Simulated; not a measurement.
`COB(N)OC` and `COB(N)O[SiH3]` differ in one atom or group.

PBE0-D4/def2-TZVP geometries, multiplicity 1. Each molecule was computed in one conformer, which needn't be the lowest.

```tsv
property	`COB(N)OC`
HOMO energy (ωB97M-V/def2-TZVPP) / eV	-9.71
HOMO–LUMO gap (PBE/def2-TZVPP) / eV	5.97
HOMO–LUMO gap (ωB97M-V/def2-TZVPP) / eV	11.94
HOMO energy (B3LYP/def2-TZVPP) / eV	-7.07
LUMO energy (PBE0/def2-TZVPP) / eV	0.93
LUMO energy (ωB97M-V/def2-TZVPP) / eV	2.23
```

Question: What does the change do to each property? (Best estimate.)

Answer: The calculation gave: 
```json
{"property": "HOMO energy (ωB97M-V/def2-TZVPP) / eV", "`COB(N)O[SiH3]`": "-9.82", "shift": "-0.11"}
{"property": "HOMO–LUMO gap (PBE/def2-TZVPP) / eV", "`COB(N)O[SiH3]`": "5.33", "shift": "-0.64"}
{"property": "HOMO–LUMO gap (ωB97M-V/def2-TZVPP) / eV", "`COB(N)O[SiH3]`": "11.61", "shift": "-0.33"}
{"property": "HOMO energy (B3LYP/def2-TZVPP) / eV", "`COB(N)O[SiH3]`": "-7.18", "shift": "-0.11"}
{"property": "LUMO energy (PBE0/def2-TZVPP) / eV", "`COB(N)O[SiH3]`": "0.22", "shift": "-0.71"}
{"property": "LUMO energy (ωB97M-V/def2-TZVPP) / eV", "`COB(N)O[SiH3]`": "1.78", "shift": "-0.45"}
```

With PBE0 the HOMO falls by 0.11 eV and the LUMO falls by 0.71 eV, so the gap narrows by about 0.60 eV. PBE moves the HOMO by -0.12 eV and ωB97M-V by -0.11 eV.

B3LYP here is the variant with VWN-RPA as its local correlation; programs differ in this.

Positive LUMOs are unbound, so they and the gaps depend on the basis.

Wall-clock times of runs on species here (14 atoms): PBE0-D4/def2-TZVPP single point (2 runs), 2 to 3.2 s each on 2 to 8 threads, plus one NVIDIA H100 GPU for one of the runs; PBE0-D4/def2-TZVP vibrational analysis, 2.2 min on 8 threads. They ran on AMD EPYC 7R13 or Arm Neoverse V1. The hosts and some GPUs were shared with other jobs. The program was a development build.
